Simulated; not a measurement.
Problem. All-electron atom: Bk XXV in [Xe] 4f14 5d5. Calculated with a radial shooting solver on a logarithmic mesh with Libxc functionals: scalar-relativistic Kohn-Sham, LDA (Slater exchange, VWN5 correlation), spin-polarised, spherical densities, finite nucleus; open shells are filled with parallel spins first (spin-orbit coupling, left out, can overturn this in heavy ions); Fermi nuclear charge, rms radius 5.82 fm (estimated from 0.836 A^(1/3) + 0.57 fm). Some entries of the table are withheld. Estimate them.

orbital,occ.,eigenvalue (hartree),<r^2> (bohr^2)
1s up,1,-4871.623,0.0002250
1s down,1,-4871.620,0.0002250
2s up,1,-947.8124,0.003336
2s down,1,-947.7563,0.003336
2p up,3,-776.7859,0.003070
2p down,3,-776.7356,0.003069
3s up,1,-259.5196,0.02137
3s down,1,-259.4877,0.02136
3p up,3,-212.6046,0.02339
3p down,3,-212.5713,0.02338
3d up,5,-175.0763,0.01955
3d down,5,-175.0308,0.01955
4s up,1,-83.71847,0.09691
4s down,1,-83.66297,0.09689
4p up,3,-68.34356,0.1144
4p down,3,-68.28740,0.1143
4d up,5,-54.02718,0.1232
4d down,5,-53.96202,0.1230
4f up,7,(1),0.1165
4f down,7,(2),0.1161
5s up,1,-34.43369,0.3757
5s down,1,-34.20066,0.3740
5p up,3,-29.17922,0.4578
5p down,3,-28.91893,0.4566
5d up,5,-23.84625,(3)
5d down,0,-23.57748,(4)

Solution. 
(1) 4f up eigenvalue (hartree): -39.32628
(2) 4f down eigenvalue (hartree): -39.25964
(3) 5d up <r^2> (bohr^2): 0.5517
(4) 5d down <r^2> (bohr^2): 0.5519

The run behind this needed 0.3 s (wall time) on one thread (processor not recorded).
